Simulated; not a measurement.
Trial structure: SiHF3, start shape: square planar, second arrangement of the ligands; pre-relaxed with PBE0-D3(BJ)/def2-TZVP. The geometry shown is the pre-relaxed one.

```xyz
5

Si     0.0000    -0.0156     0.0000
F      1.6115    -0.0340     0.0000
F      0.0000     1.5832     0.0000
F     -1.6115    -0.0340     0.0000
H      0.0000    -1.4995     0.0000
```
Charge 0, spin multiplicity 1.

**Question.** Describe the outcome of relaxing it with frozen-core MP2/def2-TZVP, restricted.

**Answer.** After 5 energy evaluations the energy has fallen by 0.03 kcal/mol and the intended bonds are there, in a shape that is square planar, trans F/F, F/H. The end point (C2v): first-order saddle, 437i cm⁻¹. The lowest imaginary mode moves mainly H5. The symmetry of the start probably held the run here.
Followed downhill from there, the structure relaxes by a further 60.0 kcal/mol and now the bonds are those of the previous point, in a shape that is tetrahedral (now against before: sorted bond angles differing by up to 70°). The end point (C3v): minimum.

Final distances Si1–F2 1.577 Å, Si1–F3 1.577 Å, Si1–F4 1.577 Å, Si1–H5 1.454 Å; angles at Si1 108, 108, 108, 111, 111, 111°.

Bonds are judged by distance (1.2 times the sum of covalent radii, 1.32 for bridging hydrogen, 1.5 where pieces are held stiffly; atoms across a flat four-ring of two O, N, S or halogen bridges, and doubly bridged s-block atoms, are not joined).
